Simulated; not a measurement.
`[AlH2][O][SiH3]` + `CCNC` → `CC[N](C)[AlH2]` + `O[SiH3]`  (ligand exchange at the Al–O bond)

Gas-phase electronic energies from the program, PBE0-D4/def2-TZVP geometries. CBS: MP2 limit from def2 TZ/QZ plus the TZ coupled-cluster correction, frozen cores. DFT in def2-TZVPP. One conformer a species, not always the lowest.

| level | ΔE (kJ/mol) |
| --- | --- |
| ωB97X-V | 73.7 |
| MP2/CBS(def2) | 70.6 |

Q: What does CCSD(T)/CBS give? (Best estimate.)

A: Computed: +71.5 kJ/mol. The listed levels differ from it by 2.2, -0.9 kJ/mol.

Largest T1 diagnostic among the species: 0.012.

At CCSD(T), def2-SVP lies +3.2 kJ/mol from the extrapolated value and def2-TZVPP −0.4 kJ/mol. In def2-TZVPP, CCSD(T) changes the Hartree–Fock value by −29.9 kJ/mol (the triples alone add −5.1 kJ/mol) and MP2 changes it by −30.8 kJ/mol.

CCSD(T)/CBS has its own doubt, a few kJ/mol and more with outer-core shells, so smaller differences from it don't rank the levels.

Wall-clock times of runs on species here: PBE0-D4/def2-TZVP vibrational analysis (4 runs), 22 s to 3 min each. They ran on 2 to 4 threads of Intel Xeon 6975P-C (where recorded). Some shared hosts; development build.
